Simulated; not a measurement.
Excited configurations of Fr: one electron is placed in a higher orbital outside [Rn]. The ground configuration is [Rn] 7s1. Method: Dirac Kohn-Sham, PBE, spin-unpolarised, spherical densities, finite nucleus; open shells are shared between the two j in proportion to 2j + 1; Fermi nuclear charge, rms radius 5.6951 fm; computed with a radial shooting solver on a logarithmic mesh with Libxc functionals. Excitation = E - E(ground); binding = E(ion) - E, where the ion is the core of charge +1; n* = 1/sqrt(2 binding) in atomic units, and the quantum defect is n - n*. Eigenvalue and <r> are those of j = l + 1/2.

outer orbital  excitation (eV)  binding (eV)     n*  quantum defect  <r> (bohr)
5f                       3.115         0.915  3.856           1.144       17.16
6d                       1.921         2.109  2.540           3.460       7.366
6f                       3.394         0.637  4.623           1.377       28.83
7p                       1.584         2.446  2.358           4.642       8.238
7d                       2.769         1.261  3.284           3.716       14.49
7f                       3.568         0.462  5.424           1.576       43.01

The Delta-SCF ionisation energy is 4.030 eV (NIST Atomic Spectra Database: 4.073 eV, measured). Self-interaction in the functional shifts the binding energies and quantum defects, so they are the method's values and not measured ones. Spin polarisation and multiplet splitting are left out, so open shells lie too high by an amount that depends on their filling.

Beside tabulated values, note that spin-unpolarised runs miss the spin-polarisation part of the exchange energy of open shells.

Time and hardware: 8 timed runs behind this needed 0.17 to 0.31 s of wall time each (median 0.21 s), on one thread (processor not recorded).
